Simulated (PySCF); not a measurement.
One of the candidates below gave these computed data.

All candidates are C7H8ClFSi.

| technique | computed result |
| --- | --- |
| NMR, other nuclei | isotropic shieldings of nuclei other than C and H, by class: 403 (1 F), 384 (1 Si), 732 (1 Cl) ppm [GIAO PBE0/pcSseg-1] |
| Rotational structure | rotational constants A, B, C: 1.622, 0.466, 0.462 GHz [GFN2-xTB] |
| Dipole | 4.40 D [PBE0/pcSseg-1] |
| 13C NMR | chemical shifts (computed TMS as zero) by class: 148.8 (1 C), 142.7 (1 C), 117.3 (1 C), 97.0 (1 C), 81.6 (1 C), 19.6 (1 C), 5.9 (1 C) ppm [GIAO PBE0/pcSseg-1] |
| 1H NMR | chemical shifts (computed TMS as zero) by class: 6.29 (1 H), 5.26 (1 H), 4.84 (1 H), 2.11 (3 H), 1.97 (1 H), 1.75 (1 H) ppm [GIAO PBE0/pcSseg-1] |

The electronic properties come from PySCF, for the isolated species, density fitting. Levels stand in brackets. Isolated species at its GFN2-xTB geometry, gas phase. GFN2-xTB frequencies show an imaginary mode (30i cm⁻¹), so this geometry is no minimum at that level. NMR values are class means; diastereotopic atoms form classes of their own.

Question: Which candidate is it?
A. `C#C[Si@]1(F)CCC=C(Cl)C1`
B. `CC#C[Si@@H]1CC=C(Cl)[C@H]1F`
C. `C=C(C)[Si@@H]1C=C(F)C(Cl)=C1`

Answer: B. It is `CC#C[Si@@H]1CC=C(Cl)[C@H]1F`. Numbering: `[CH3:1][C:2]#[C:3][Si@@H:4]1[CH2:5][CH:6]=[C:7]([Cl:8])[C@H:9]1[F:10]`. Its formula, C7H8ClFSi, gives 4 degrees of unsaturation: 1 ring and 3 π bonds in the structure found. 7 carbons fall into 7 classes; from least to most shielded: vinylic C–Cl carbon [C7] (148.8 ppm), alkene CH carbon [C6] (142.7 ppm), alkyne carbon [C2] (117.3 ppm), sp3 C–F carbon [C9] (97.0 ppm), alkyne carbon [C3] (81.6 ppm), ring sp3 carbon bound to silicon [C5] (19.6 ppm), propargylic carbon [C1] (5.9 ppm). Hydrogen classes from least to most shielded: 1 H on an alkene CH carbon, C6 (6.29 ppm), 1 H on an sp3 C–F carbon, C9 (5.26 ppm), 1 H on an SiH silicon, Si4 (4.84 ppm), 3 H on a propargylic carbon, C1 (2.11 ppm), 1 H on an sp3 carbon bound to silicon, C5 (1.97 ppm), 1 H on an sp3 carbon bound to silicon, C5 (1.75 ppm). The other shieldings belong to: 403 ppm, alkyl fluorine [F10]; 384 ppm, SiH silicon [Si4]; 732 ppm, vinyl chlorine [Cl8]. The optimised geometry has point group C1 and is an asymmetric top.

The others, at the same levels:
- `C#C[Si@]1(F)CCC=C(Cl)C1` fails: its computed 13C shifts are 144.4 (1 C), 135.0 (1 C), 103.8 (1 C), 87.6 (1 C), 27.2 (1 C), 25.2 (1 C), 13.2 (1 C) ppm, 1H shifts are 6.16 (1 H), 2.55 (1 H), 2.42 (1 H), 2.09 (1 H), 2.03 (1 H), 1.98 (1 H), 1.14 (1 H), 1.02 (1 H) ppm and rotational constant A is 1.487 GHz (against 1.622 GHz).
- `C=C(C)[Si@@H]1C=C(F)C(Cl)=C1` fails: its computed 13C shifts are 174.9 (1 C), 152.7 (1 C), 141.9 (1 C), 136.7 (1 C), 134.6 (1 C), 104.4 (1 C), 29.3 (1 C) ppm, 1H shifts are 6.22 (1 H), 6.19 (1 H), 5.62 (1 H), 5.31 (1 H), 4.82 (1 H), 2.12 (3 H) ppm and rotational constant A is 1.966 GHz (against 1.622 GHz).

Each candidate is one conformer, not necessarily the lowest. The conformers computed, where there is a choice (atom-mapped SMILES and torsion angles):
- `[CH2:1]=[C:2]([CH3:3])[Si@@H:4]1[CH:5]=[C:6]([F:7])[C:8]([Cl:9])=[CH:10]1`: C1–C2–Si4–C5 51°

The conformers of `CC#C[Si@@H]1CC=C(Cl)[C@H]1F` and `C#C[Si@]1(F)CCC=C(Cl)C1` aren't listed.

Time and hardware: 3 timed runs behind this (PBE0/pcSseg-1 NMR shielding; inputs of 18 atoms) took 86 s to 1.7 min of wall time each, on one thread of AMD EPYC or Arm Neoverse N1. The hosts were shared with other jobs, which can slow a run.
